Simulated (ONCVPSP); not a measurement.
## Building the ONCV potential for Md (Z = 101) (PBEsol, scalar-relativistic).

ONCVPSP 4.0.1 was run on this input:

```
# ATOM AND REFERENCE CONFIGURATION
# atsym  z   nc   nv     iexc    psfile
  Md 101.00   14    4  -116133      upf
#
#   n    l    f
    1    0    2.00
    2    0    2.00
    2    1    6.00
    3    0    2.00
    3    1    6.00
    3    2   10.00
    4    0    2.00
    4    1    6.00
    4    2   10.00
    4    3   14.00
    5    0    2.00
    5    1    6.00
    5    2   10.00
    5    3   12.00
    6    0    2.00
    6    1    6.00
    6    2    1.00
    7    0    2.00
#
# PSEUDOPOTENTIAL AND OPTIMIZATION
# lmax
    2
#
#   l,   rc,      ep,       ncon, nbas, qcut
    0    2.35    0.00    4    8    4.90
    1    1.85    0.00    4    9    8.70
    2    2.50    0.00    4    8    3.90
#
# LOCAL POTENTIAL
# lloc, lpopt,  rc(5),   dvloc0
    4    5    1.75    0.00
#
# VANDERBILT-KLEINMAN-BYLANDER PROJECTORs
# l, nproj, debl
    0    2    1.40
    1    2    3.50
    2    2    3.60
#
# MODEL CORE CHARGE
# icmod, fcfact, rcfact
    0    0.00    0.00
#
# LOG DERIVATIVE ANALYSIS
# epsh1, epsh2, depsh
   -4.00    5.00    0.02
#
# OUTPUT GRID
# rlmax, drl
    6.00    0.01
#
# TEST CONFIGURATIONS
# ncnf
    4
# nvcnf
#   n    l    f
    4
    6    0    2.00
    6    1    6.00
    6    2    1.00
    7    0    1.00
#
    4
    6    0    2.00
    6    1    6.00
    6    2    1.00
    7    0    0.00
#
    4
    6    0    2.00
    6    1    6.00
    6    2    0.00
    7    0    0.00
#
    4
    6    0    2.00
    6    1    6.00
    6    2    2.00
    7    0    1.00
#
```

Command:

```bash
oncvpsp.x < Md.dat > Md.out
```

Resulting log (shortened: citation, most of the input echo, consistency checks and plot data are left out):

```
[... start of the log left out ...]
    Energy error per electron        Cutoff
         Ha          eV             Ha
         0.01000     0.27211        3.61
         0.00100     0.02721        5.25
         0.00010     0.00272        9.08
         0.00001     0.00027       11.48

Calculating optimized projector #   2

 for l=   0

    Fraction of norm inside rc  0.144967
    Optimizing pswf for qcut=   4.90 a_B^-1,  ecut=  12.00 Ha
    Residual kinetic energy error=  2.84D-05 Ha

    Energy error per electron        Cutoff
         Ha          eV             Ha
         0.01000     0.27211        3.06
         0.00100     0.02721        7.47
         0.00010     0.00272       10.67
         0.00001     0.00027       20.43

   Wellstate for l =  1  n =  8
     eigenvalue =   2.4429
     asymptotic potential =   2.9429
     half-point radius =  3.3227

Calculating optimized projector #   1

 for l=   1

    Fraction of norm inside rc  0.747204
    Optimizing pswf for qcut=   8.69 a_B^-1,  ecut=  37.77 Ha
    Residual kinetic energy error=  1.41D-08 Ha
 ERROR pspot:  first pseudo wave function has node,          program will stop
 ERROR pspot: try changing psp parameters for this l
```

The run stopped because the optimised pseudo-wave of the first projector has a node, so the radial equation cannot be inverted for a potential.

The run took about 0.84 s on one core of a shared server CPU.
